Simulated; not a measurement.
Reactions of C$_{2}$H$_{7}$NOSi (`NCC1O[SiH2]1`).

Computed with an electronic-structure code on PBE0-D4/def2-TZVP structures; ΔE is electronic, products minus reactants. CBS: MP2 limit from def2 TZ/QZ plus the TZ coupled-cluster correction, frozen cores. This one scheme is used for every species, atoms too. For atomizations the MP2-based limit and the directly extrapolated one differ by several kJ/mol either way, and by 10 to 25 for some Ge, Se and Sn compounds, so smaller differences from it don't rank the levels. No spin–orbit coupling; open shells (•) take unrestricted orbitals. Spin–orbit coupling would lower the free atoms: a little for C, O, Si. One conformer a species, not always the lowest.

(1) Order these by ΔE at CCSD(T)/CBS, lowest first. (Estimate.)
A. `NCC1O[SiH2]1` → `C[Si]1(N)CO1`
B. `NCC1O[SiH2]1` + H₂ → `CC1O[SiH2]1` + NH₃
C. `NCC1O[SiH2]1` → `C=NCO[SiH3]`
D. `NCC1O[SiH2]1` → `OC1C[SiH2]N1`
E. `NCC1O[SiH2]1` → `[CH2]` (triplet) + `NC1O[SiH2]1`
F. `NCC1O[SiH2]1` → `CN[SiH2]C=O`
G. `NCC1O[SiH2]1` + silanol → `[SiH3]OC1O[SiH2]1` + CH₃NH₂
H. `NCC1O[SiH2]1` → 2 C• + 7 H• + N• + O• + Si•

Largest T1 diagnostic: 0.015, for `[SiH3]OC1O[SiH2]1`.

Results:

(1) A (-179.7 kJ/mol), B (-90.5 kJ/mol), D (-67.0 kJ/mol), C (-46.5 kJ/mol), F (-36.2 kJ/mol), G (+51.5 kJ/mol), E (+422.6 kJ/mol), H (+4401.2 kJ/mol).

Wall-clock times of runs on species here (2 to 12 atoms): PBE0-D4/def2-TZVP relaxation (13 runs), 0.15 to 60 s each; PBE0-D4/def2-TZVP vibrational analysis (11 runs), 0.15 s to 3.2 min each. They ran on 2 to 4 threads of various AMD EPYC, Arm Neoverse and Intel Xeon processors (where recorded). Some hosts were shared, so the times are rough. The program was a development build.
